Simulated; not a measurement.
`C[SiH2][AlH][S][AlH2]` + `[OH][GaH2]` → `C[SiH2][O][GaH2]` + `[AlH2][S][AlH2]` at 298.15 K and 1 bar (cleavage of the Si–Al bond).

Gas-phase electronic energies from the program, PBE0-D4/def2-TZVP geometries. CCSD(T)/CBS is the MP2 limit (def2-TZVPP, def2-QZVPP) plus CCSD(T) − MP2 in def2-TZVPP, frozen cores. For Ga outer-core shells are correlated without core-valence functions, which leaves a few kJ/mol of doubt a bond. Scalar relativity is left out up to krypton. One conformer a species, not always the lowest.

```tsv
species	CCSD(T)/CBS energy (Eh)	H − E (kJ/mol)	S (J/(mol·K))
`C[SiH2][AlH][S][AlH2]`	-1213.82345	232.1	430.7
`[OH][GaH2]`	-2000.92981	82.7	263.1
`C[SiH2][O][GaH2]`	-2330.52677	210.6	370.5
`[AlH2][S][AlH2]`	-884.26538	96.0	323.3
```

H − E and S are ideal-gas, rigid-rotor, harmonic terms from PBE0-D4/def2-TZVP, for one conformer and one mirror image of each species. 1 Eh = 2625.50 kJ/mol, R = 8.31446 J/(mol·K).

Problem. By hand: ΔE, ΔH, ΔS and ΔG.

Solution. ΔE = (-2330.52677) + (-884.26538) − (-1213.82345) − (-2000.92981) = -0.03889 Eh = -102.1 kJ/mol. Δ(H − E) = 210.6 + 96.0 − 232.1 − 82.7 = -8.2, so ΔH = -110.3 kJ/mol. ΔS = 370.5 + 323.3 − 430.7 − 263.1 = 0.0 J/(mol·K). ΔG = -110.3 − 298.15 × (0.0)/1000 = -110.3 kJ/mol.

Problem. By hand: the equilibrium constant, and the temperature at which ΔG would vanish if ΔH and ΔS stayed fixed.

Solution. log₁₀ K = −ΔG/(RT ln 10) = 19.3. With ΔH or ΔS at zero there is no such temperature.

The number of gas molecules stays the same, so ΔS is small and ΔH decides. A doubt of 5 kJ/mol in ΔE shifts log₁₀ K by 0.9 here. Other conformers and mirror images would add mixing entropy, several J/(mol·K) or more a flexible species. Modes under 60 cm⁻¹, often nearly free rotors, make the harmonic entropy too high. These are equilibria of isolated gas molecules and say nothing of rates. Largest T1 diagnostic: 0.015 (customary marks: 0.02 for closed shells, 0.045 for open ones).

ΔS is within the doubt of such terms, so its sign, and with it that verdict, could turn.

Wall-clock times of runs on species here (5 to 13 atoms): PBE0-D4/def2-TZVPP single point (4 runs), 2.3 to 6 s each; MP2/def2-QZVPP single point (3 runs), 11 to 39 s each; PBE0-D4/def2-TZVP relaxation (4 runs), 13 s to 2.5 min each; PBE0-D4/def2-TZVP vibrational analysis (4 runs), 63 s to 4.6 min each. They ran on 2 to 4 threads of Arm Neoverse V1 or Arm Neoverse V2 (where recorded). Some hosts were shared, so the times are rough. The program was a development build.
